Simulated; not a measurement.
All-electron atom: Ga2+ in [Ar] 3d8 4s1 4p2 (not the ground configuration).

All-electron calculation, Dirac Kohn-Sham, XLYP, spin-unpolarised, spherical densities, finite nucleus; open shells fill j = l - 1/2 first; Fermi nuclear charge, rms radius 3.9973 fm. Program: a radial shooting solver on a logarithmic mesh with Libxc functionals.

Energy parts (Ry):
total: -3883.23410
kinetic: 3961.05632
electron-nucleus: -9284.04176
Hartree: 1589.12930
exchange-correlation: -149.37796

Orbitals (lengths in bohr, moments of r in powers of bohr; r(max) is where P^2 peaks):
orbital  occ.  eigenvalue (Ry)   <1/r>   r(max)
1s1/2       2        -755.2135   31.31  0.03178
2s1/2       2        -96.14469   6.884   0.1825
2p1/2       2        -85.49897   6.844   0.1445
2p3/2       4        -83.46573   6.669   0.1474
3s1/2       2        -13.95716   2.225   0.5612
3p1/2       2        -10.49722   2.105   0.5564
3p3/2       4        -10.21812   2.064   0.5644
3d3/2       4         -4.37939   1.779   0.5160
3d5/2       4         -4.34002   1.768   0.5186
4s1/2       1         -2.38777  0.7026    1.643
4p1/2       2         -1.67472  0.5954    1.877
4p3/2       0         -1.64940  0.5871    1.902

The highest occupied level is 4p1/2 at -22.786 eV. Summed over all electrons, <r^2> = 24.78 bohr^2, which gives a Langevin (diamagnetic) susceptibility term of -19.6 x 10^-6 cm^3/mol. The density falls to 0.001 e/bohr^3 at r = 3.77 bohr.

Run time: the calculation behind this took 0.15 s of wall time on one thread (processor not recorded).
